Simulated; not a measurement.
Valence configurations of Cf II (all share [Rn]). Calculated with a radial shooting solver on a logarithmic mesh with Libxc functionals: scalar-relativistic Kohn-Sham, PBEsol, spin-polarised, spherical densities, finite nucleus; open shells are filled with parallel spins first (spin-orbit coupling, left out, can overturn this in heavy ions); Fermi nuclear charge, rms radius 5.84 fm (estimated from 0.836 A^(1/3) + 0.57 fm). Energies are relative to 5f10 7s1; eigenvalues in eV for spin up.

valence,E (eV),moment (Bohr magnetons),e(5f),e(6d),e(7p),e(7s)
5f10 7s1,0.000,5,-11.659,-,-,-9.782
5f10 6d1,2.887,5,-10.617,-6.235,-,-
5f9.5 6d0.5 7s1,1.520,6,-13.840,-7.688,-,-10.317
5f8 6d2 7s1,9.304,9,-20.548,-9.757,-,-11.556
5f9 6d1 7s1,3.563,7,-16.049,-8.408,-,-10.781
5f10 6d0.5 7s0.5,1.436,5,-11.123,-6.572,-,-9.464
5f9 6d1 7p1,8.502,7,-17.662,-9.539,-6.727,-
5f10 7s0.5 7p0.5,2.209,5,-12.497,-,-5.840,-10.245
5f8.5 6d1 7s1 7p0.5,7.775,8,-19.812,-10.129,-6.697,-12.008
5f11,1.608,3,-6.687,-,-,-

NIST lists [Rn] 5f10 7s1 as the ground configuration; this level of theory agrees among the configurations tried. The energies are those of spherical high-spin densities, not of single terms.

Time and hardware: 10 timed runs behind this took 0.44 to 0.55 s of wall time each (median 0.52 s), on one thread (processor not recorded).
